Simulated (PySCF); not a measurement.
# Bonding in `C=C[C@@H]1C[P@H](=S)[C@H]1C`

C6H11PS.
SMILES with atom numbers: `[CH2:1]=[CH:2][C@@H:3]1[CH2:4][P@H:5](=[S:6])[C@H:7]1[CH3:8]` (hydrogens: H9, H10 on C1; H11 on C2; H12 on C3; H13, H14 on C4; H15 on P5; H16 on C7; H17, H18, H19 on C8)

Cartesian coordinates in Å at the GFN2-xTB level; atoms count from 1:
```
atom  x, y, z in Å
C1     2.4416   -1.2183   -0.6365
C2     1.6707   -0.5759    0.2218
C3     0.4735    0.2233   -0.1586
C4     0.4440    1.6669    0.3984
P5    -1.3828    1.5244    0.6810
S6    -2.3232    2.2556    2.1970
C7    -0.8557   -0.2549    0.4864
C8    -1.7086   -1.2191   -0.3106
H9     3.2961   -1.7890   -0.3170
H10    2.2520   -1.1987   -1.6975
H11    1.8815   -0.6132    1.2833
H12    0.3644    0.2399   -1.2456
H13    0.9539    1.7423    1.3621
H14    0.8176    2.4467   -0.2624
H15   -1.9093    1.8191   -0.5840
H16   -0.6617   -0.6526    1.4905
H17   -1.9360   -0.8112   -1.2945
H18   -1.1814   -2.1631   -0.4402
H19   -2.6464   -1.4130    0.2073
```

Bond orders from the PBE0/pcSseg-1 density (PySCF). Geometry: GFN2-xTB, one conformer, isolated molecule.

How far do the computed orders between heavy atoms stray from the drawn ones?

The largest departure is 0.272, at P5–S6 (drawn double, 1.728). Drawn single, order below 0.88: P5–C7 (0.842).

Give the Mayer order of every bond, beside its length.

```csv
bond,drawn as,length (Å),Mayer order
C1–C2,double,1.320,1.986
C2–C3,single,1.489,0.992
C3–C4,single,1.548,0.970
C4–P5,single,1.854,0.887
P5–S6,double,1.928,1.728
P5–C7,single,1.866,0.842
C7–C8,single,1.514,1.040
C7–C3,single,1.553,0.912
C1–H9,single,1.076,0.948
C1–H10,single,1.078,0.957
C2–H11,single,1.083,0.951
C3–H12,single,1.093,0.942
C4–H13,single,1.093,0.935
C4–H14,single,1.088,0.948
P5–H15,single,1.402,0.862
C7–H16,single,1.097,0.924
C8–H17,single,1.089,0.963
C8–H18,single,1.089,0.955
C8–H19,single,1.089,0.959
```

Bonds between the same two heavy elements. C–C: lowest C7–C3 (0.912, 1.553 Å), highest C1–C2 (1.986, 1.320 Å); in 1 of the 10 pairs the longer bond (by over 0.003 Å) has the higher order (by 0.02 or more). C–P: lowest P5–C7 (0.842, 1.866 Å), highest C4–P5 (0.887, 1.854 Å).

Sum the orders of all bonds at each heavy atom with more than one neighbour and set the sums beside the valence in the SMILES.

C1 3.891 (drawn 4), C2 3.929 (drawn 4), C3 3.816 (drawn 4), C4 3.740 (drawn 4), P5 4.319 (drawn 5), C7 3.718 (drawn 4), C8 3.917 (drawn 4). Orders between atoms that aren't bonded are not in these sums.

For a closed shell the Mayer order of atoms A and B is Σ (PS)μν (PS)νμ over the basis functions μ on A and ν on B, with P the density and S the overlap matrix.

Timing: the PBE0/pcSseg-1 NMR shielding run behind this (19 atoms in its input) needed 43 s of wall time on one thread (processor not recorded).
